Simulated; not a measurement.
Reactions of `S=C[SiH2]S`.

Computed with an electronic-structure code on PBE0-D4/def2-TZVP structures; ΔE is electronic, products minus reactants. CBS: MP2 limit from def2 TZ/QZ plus the TZ coupled-cluster correction, frozen cores. This one scheme is used for every species. For Br, Ga, Se outer-core shells are correlated without core-valence functions, which leaves a few kJ/mol of doubt a bond. Scalar relativity is left out up to krypton. Each species was taken in one conformer, which may not be the lowest.

```
                                                                  reaction  MP2/CBS(def2) (kcal/mol)  CCSD(T)/CBS(def2) (kcal/mol)
`S=C[SiH2]S` + `C[O][Ga]([SH])[Br]` → `S=C[SiH2]Br` + `C[O][Ga]([SH])[SH]`                       0.8                           1.0
           `S=C[SiH2]S` + `O[SiH2][SiH3]` → `[SiH3][SiH2]O[SiH2]S` + `C=S`                     -27.6                         -27.9
               `S=C[SiH2]S` + `FB(Cl)[SeH]` → `S=C[SiH2][SeH]` + `FB(S)Cl`                      -2.1                          -2.2
                  `S=C[SiH2]S` + `[OH][AlH2]` → `[AlH2][O][SiH2]S` + `C=S`                     -27.8                         -28.3
                       `S=C[SiH2]S` + `C[SiH3]` → `[SiH3]C[SiH2]C=S` + H₂S                      12.9                          12.2
               `S=C[SiH2]S` + `C[SiH](O)Cl` → `C[SiH](Cl)OC=S` + `[SiH3]S`                       9.5                           8.9
                             `S=C[SiH2]S` + `CNC` → `CN(C)[SiH2]S` + `C=S`                     -14.2                         -13.9
   `S=C[SiH2]S` + `O[SiH2]O[SiH](F)F` → `F[SiH](F)O[SiH2]S` + `O[SiH2]C=S`                       2.2                           1.9
```

Largest T1 diagnostic: 0.016, for `C=S`.

Wall-clock times of runs on species here (3 to 14 atoms): PBE0-D4/def2-TZVP relaxation (23 runs), 0.6 s to 2.6 min each on 2 to 4 threads, plus one NVIDIA H100 GPU for 2 of the runs; PBE0-D4/def2-TZVP vibrational analysis (16 runs), 2.9 s to 4.1 min each on 2 to 4 threads, plus one NVIDIA H100 GPU for one of the runs. They ran on various AMD EPYC, Arm Neoverse and Intel Xeon processors (where recorded). Some hosts and some GPUs were shared, so the times are rough. The program was a development build.
